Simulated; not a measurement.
Someone proposes this structure and relaxes it. C2H6Ge2, drawn as [GeH3][GeH]1[CH]=[CH]1.

```xyz
10

Ge     1.7747    -0.0454    -0.1313
C     -1.5057    -0.1809     0.8233
C     -1.7259    -0.5600    -0.5643
Ge    -0.4752     0.7383    -0.3544
H      1.8541    -1.5180    -0.6084
H      2.2031     0.0401     1.3558
H      2.7159     0.8325    -0.9950
H     -1.7625    -0.3419     1.8643
H     -2.2580    -1.1970    -1.2619
H     -0.8205     2.2323    -0.1282
```
Charge 0, spin multiplicity 1.

**Question.** What does the optimisation end at, by B3LYP (VWN5)-D3(BJ)/def2-TZVP, restricted?

**Answer.** After 22 energy evaluations the energy has fallen by 26.8 kcal/mol and the intended bonds are there. The end point (Cs): minimum.

Final geometry:
```xyz
10

Ge     1.9295     0.0096    -0.1051
C     -1.7285    -0.3955     0.7604
C     -1.7998    -0.4211    -0.5527
Ge    -0.3723     0.7615     0.0053
H      1.9345    -1.5277    -0.0703
H      2.7414     0.5475     1.0879
H      2.6036     0.4907    -1.4034
H     -2.2443    -0.8408     1.6014
H     -2.4030    -0.8980    -1.3146
H     -0.6611     2.2739    -0.0090
```

Another start of this set ends 24.8 kcal/mol lower at this level (bonds 1 C–C, 2 C–Ge, 3 C–H, 1 Ge–Ge, 3 Ge–H; C1). Bonds are judged by distance (1.2 times the sum of covalent radii, 1.32 for bridging hydrogen, 1.5 where pieces are held stiffly; atoms across a flat four-ring of two O, N, S or halogen bridges, and doubly bridged s-block atoms, are not joined).
